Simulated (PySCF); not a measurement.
**Radial density of Hs⁸⁷⁺ (hassium, charge +87)**

UHF, [Ar] 3d3, high-spin 4F determinant. Computed with PySCF 2.14 in an uncontracted even-tempered set (16 s from 34 bohr⁻², ratio 2.5; 13 p from 44 bohr⁻², ratio 2.5; 7 d from 44 bohr⁻², ratio 2.5; 4 f from 160 bohr⁻², ratio 2.7; 3 g from 240 bohr⁻², ratio 2.7), with the spin-free X2C one-electron Hamiltonian (Gaussian nucleus).

```tsv
r (bohr)	4πr²ρ (e/bohr)	4πr²(ρα − ρβ)
0.0146	140.1	0.1544
0.0245	194.3	1.4488
0.0413	180.3	8.8353
0.0694	103.1	26.6146
0.117	109.2	24.6185
0.196	14.40	3.1096
0.330	0.09359	0.0247
```

Densities and radii are taken from the X2C orbitals without a picture-change correction, which distorts them close to the nucleus.

Spin-orbit coupling is strong in this species (close to jj coupling), so the high-spin LS determinant is a model state, not a physical level.
